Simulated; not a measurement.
Program: an electronic-structure code.

input.yaml

```yaml
crystal:
  periodic: [false, false, false]
  atoms:
    - { symbol: Sn, position_ang: [0.08882, 0.057522, 0.005265] }
    - { symbol: C, position_ang: [-0.056565, -0.057861, 2.17218] }
    - { symbol: H, position_ang: [-1.115281, -0.172262, 2.474415] }
    - { symbol: H, position_ang: [0.519575, -0.925832, 2.546304] }
    - { symbol: H, position_ang: [0.350264, 0.865595, 2.627724] }
    - { symbol: H, position_ang: [1.755143, 0.222591, -0.45486] }
    - { symbol: C, position_ang: [-1.042643, 1.757907, -0.741987] }
    - { symbol: H, position_ang: [-2.111592, 1.64762, -0.474575] }
    - { symbol: H, position_ang: [-0.654789, 2.695236, -0.297328] }
    - { symbol: H, position_ang: [-0.952772, 1.819828, -1.844045] }
    - { symbol: H, position_ang: [-0.53336, -1.404844, -0.694593] }
basis:
  gaussian: { orbitals: def2-SVP }
hamiltonian:
  xc: pbe
md:
  timestep: 0.25
  n_steps: 25
  ensemble: npt_langevin
  temperature: 2000.0
  initial_velocities: maxwell_boltzmann
  seed: 748429
  pressure: 1.0
```

Run as:

```bash
$ dft run input.yaml --threads 1 --pin off --max-ram 2048MiB --backend cpu --events-out ev --progress --plain --runs-dir out
```

Problem. Does this input run?

Solution. The input was rejected before any iteration.

```
Error: invalid value for `basis.gaussian`: such a run doesn't read md.pressure; remove what it names
```

Time and hardware: the PBE/def2-SVP dynamics run behind this (11 atoms in its input) lasted 0.03 s of wall time on one thread of Intel Xeon Platinum 8259CL (Skylake/Cascade Lake). The host was shared, so the time is rough. The program was a development build.
